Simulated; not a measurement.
Reactions of H7NSeSi2, SMILES `N[SiH]([SiH3])[SeH]`.

Gas-phase electronic energies from the program, PBE0-D4/def2-TZVP geometries. CCSD(T)/CBS is the MP2 limit (def2-TZVPP, def2-QZVPP) plus CCSD(T) − MP2 in def2-TZVPP, frozen cores. This one scheme is used for every species. For Br, Se outer-core shells are correlated without core-valence functions, which leaves a few kJ/mol of doubt a bond. Scalar relativity is left out up to krypton. One conformer a species, not always the lowest.

Order these by ΔE at CCSD(T)/CBS, lowest first. (Estimate.)
A. `N[SiH]([SiH3])[SeH]` → `N[SiH2][SeH]` + `[SiH2]`
B. `N[SiH]([SiH3])[SeH]` + CH₄ → `C[SiH]([SiH3])[SeH]` + NH₃
C. `N[SiH]([SiH3])[SeH]` + H₂ → `[SiH3][SiH2][SeH]` + NH₃
D. `N[SiH]([SiH3])[SeH]` + NH₃ → `N[SiH](N)[SiH3]` + H₂Se
E. `N[SiH]([SiH3])[SeH]` + `BO` → `BO[SiH](N)[SiH3]` + H₂Se
F. `N[SiH]([SiH3])[SeH]` + `[SiH3][SeH]` → `[SeH][SiH2][SeH]` + `N[SiH2][SiH3]`
G. `N[SiH]([SiH3])[SeH]` + HBr → `N[SiH]([SeH])Br` + SiH₄
H. `N[SiH]([SiH3])[SeH]` + `C1NCS1` → `[SiH3]N1CSC1` + `N[SiH2][SeH]`

G (-111.8 kJ/mol), H (-48.8 kJ/mol), E (-30.4 kJ/mol), F (+5.0 kJ/mol), D (+14.6 kJ/mol), C (+26.0 kJ/mol), B (+49.0 kJ/mol), A (+231.6 kJ/mol).

Largest T1 diagnostic: 0.014, for `[SiH2]`.

Wall-clock times of runs on species here (2 to 13 atoms): PBE0-D4/def2-TZVPP single point (20 runs), 0.05 to 7.5 s each; MP2/def2-QZVPP single point (11 runs), 7.5 to 36 s each. They ran on 2 to 4 threads of various AMD EPYC, Arm Neoverse and Intel Xeon processors (where recorded). Some hosts were shared with other jobs. The program was a development build.
